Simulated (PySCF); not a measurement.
One formula, C5H7NO2Si, several structures.

PySCF, wB97X-D/def2-SVPD, density fitting, gas phase; each molecule at its own GFN2-xTB geometry, one conformer. Singlet excitations by full TDDFT with frozen cores and triplets by Tamm–Dancoff TDDFT. 

Torsions of the conformers computed, which needn't be the lowest (atom-mapped SMILES):
- `[CH2:1]=[CH:2][c:3]1[n:4][o:5][cH:6][c:7]1[O:8][SiH3:9]`: C1–C2–C3–N4 0°, C6–C7–O8–Si9 0°
- `[CH3:1][O:2][C@@H:3]([C:4]#[N:5])[SiH2:6][CH:7]=[C:8]=[O:9]`: C1–O2–C3–C4 71°, O2–C3–Si6–C7 62°, C3–Si6–C7–C8 -13°
- `[CH2:1]=[N:2][C:3]1=[CH:4][SiH2:5][O:6][C:7](=[O:8])[CH2:9]1`: C1–N2–C3–C4 54°
- `[CH2:1]=[N:2][C:3]1=[CH:4][CH2:5][O:6][C:7](=[O:8])[SiH2:9]1`: C1–N2–C3–C4 -68°

Reference: `C=Cc1nocc1O[SiH3]`, with HOMO energy -8.90 eV, LUMO energy 0.48 eV, lowest singlet excitation 5.37 eV, lowest triplet excitation 3.45 eV, mean polarisability 97.2 au and dipole moment 3.25 D.

Changes against it:

```csv
molecule,Δ electronic energy (kcal/mol),Δ HOMO energy (eV),Δ LUMO energy (eV),Δ lowest singlet excitation (eV),Δ lowest triplet excitation (eV),Δ mean polarisability (au),Δ dipole moment (D)
C[C@@H]1[SiH2]Oc2conc21,-20.1,+0.10,+0.79,+0.47,+0.68,-8.8,-0.13
C=NC1=CCOC(=O)[SiH2]1,-11.5,+0.03,+0.06,-0.91,+0.11,+0.7,+1.20
```

Rows whose labels were lost:

| row | Δ electronic energy (kcal/mol) | Δ HOMO energy (eV) | Δ LUMO energy (eV) | Δ lowest singlet excitation (eV) | Δ lowest triplet excitation (eV) | Δ mean polarisability (au) | Δ dipole moment (D) |
| --- | --- | --- | --- | --- | --- | --- | --- |
| P | -49.0 | -0.14 | -0.43 | -1.04 | -0.09 | -1.1 | +2.60 |
| Q | -3.1 | -0.45 | +0.08 | -1.16 | +0.48 | -3.6 | -0.15 |

**Question.** Which row belongs to which of `CO[C@@H](C#N)[SiH2]C=C=O` and `C=NC1=C[SiH2]OC(=O)C1`?

**Answer.** P = `C=NC1=C[SiH2]OC(=O)C1` and Q = `CO[C@@H](C#N)[SiH2]C=C=O`. P and Q are told apart most clearly by the electronic energy (-49.0 against -3.1 kcal/mol).

**Question.** Which row has the smallest HOMO–LUMO gap and which the largest, and does the HOMO or the LUMO shift more there?

**Answer.** Smallest, counted from the reference: P, -0.29 eV (HOMO -0.14, LUMO -0.43), the larger shift being that of the LUMO. Largest: `C[C@@H]1[SiH2]Oc2conc21`, +0.69 eV (HOMO +0.10, LUMO +0.79), the larger shift being that of the LUMO.

The pairwise dispersion term of wB97X-D wasn't added to the energies; at a given geometry it leaves orbitals and properties as they are.

Cost: 5 timed runs behind this (TDDFT wB97X-D/def2-SVPD; inputs of 16 atoms) took 70 s to 2.1 min of wall time each (median 2 min), on one thread of Arm Neoverse N1 or Arm Neoverse V2. The hosts were shared with other jobs.
